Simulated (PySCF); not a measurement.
PySCF input for B(H)2(Cl)(NH3) (BClH5N), SMILES BCl.N (of its parts, which are bonded in the computed structure), neutral, multiplicity 1, PBE0/pcSseg-2. Geometry optimised at B3LYP-D3(BJ)/def2-TZVP.

```python
import numpy as np
from pyscf import gto, scf, dft
from pyscf.prop.nmr import rks as nmr

mol = gto.M(
    atom='''
    B     0.81409515   -0.43125176    0.00000000
    H     1.43252284   -0.58104316    1.01622008
    H     1.43252284   -0.58104315   -1.01622009
    Cl   -0.15633907    1.16892958    0.00000000
    N    -0.34944537   -1.58239018    0.00000000
    H    -0.94190284   -1.47969657   -0.82093154
    H     0.05216595   -2.51733346   -0.00000000
    H    -0.94190283   -1.47969657    0.82093154
    ''',
    basis='pcSseg-2',
    charge=0,
    spin=0,
    max_memory=1600,
    verbose=3,
)
mf = dft.RKS(mol, xc='pbe0').density_fit(auxbasis='def2-universal-jkfit')
mf.grids.level = 3
mf.conv_tol = 1e-10
mf.max_cycle = 100
mf.kernel()
n = nmr.NMR(mf)
n.verbose = 2
n.max_cycle_cphf = 60
sigma = n.kernel()
print('atom   isotropic/ppm   span/ppm')
for i, s in enumerate(sigma):
    w = np.linalg.eigvalsh((s + s.T) / 2)
    print(f'{mol.atom_symbol(i):2s}{i + 1:3d} {w.mean():14.3f} {w[2] - w[0]:11.3f}')
```

It prints:

```
converged SCF energy = -542.669931616566
atom   isotropic/ppm   span/ppm
B   1        108.812      19.365
H   2         28.277       7.394
H   3         28.277       7.394
Cl  4        966.141     242.044
N   5        211.561      37.667
H   6         28.544      13.436
H   7         28.562      17.120
H   8         28.544      13.436
```

Self-consistency was reached.

Cost: about 27 core-seconds (a rough figure).
